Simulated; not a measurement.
The nuclear charge of the bismuth ion Bi+ is varied continuously with 82 electrons held in [Hg] 6p2. Method: scalar-relativistic Kohn-Sham, PBE, spin-polarised, spherical densities, point nucleus; open shells are filled with parallel spins first (spin-orbit coupling, left out, can overturn this in heavy ions); computed with a radial shooting solver on a logarithmic mesh with Libxc functionals. By the Hellmann-Feynman theorem dE/dZ = E(electron-nucleus)/Z, the electronic potential at the nucleus. The scalar-relativistic energy here is not variational (the density holds large components alone), so the two differ by a part that grows with Z.

Z = 82.5: E (hartree) -21204.6377; E(electron-nucleus)/Z (hartree) -642.094; HOMO 6p; e(HOMO) (eV) -7.737; <r> HOMO (bohr) 3.008
Z = 83: E (hartree) -21530.5073; E(electron-nucleus)/Z (hartree) -648.269; HOMO 6p; e(HOMO) (eV) -12.036; <r> HOMO (bohr) 2.783
Z = 83.5: E (hartree) -21859.5509; E(electron-nucleus)/Z (hartree) -654.467; HOMO 6p; e(HOMO) (eV) -16.757; <r> HOMO (bohr) 2.610
Z = 84: E (hartree) -22191.7825; E(electron-nucleus)/Z (hartree) -660.690; HOMO 6p; e(HOMO) (eV) -21.858; <r> HOMO (bohr) 2.470

The central difference of E at Z = 83 is -654.913 hartree, to compare with the third column; the second derivative is -12.7 hartree.

Run times: 4 timed runs behind this took 0.32 s of wall time each, on one thread (processor not recorded).
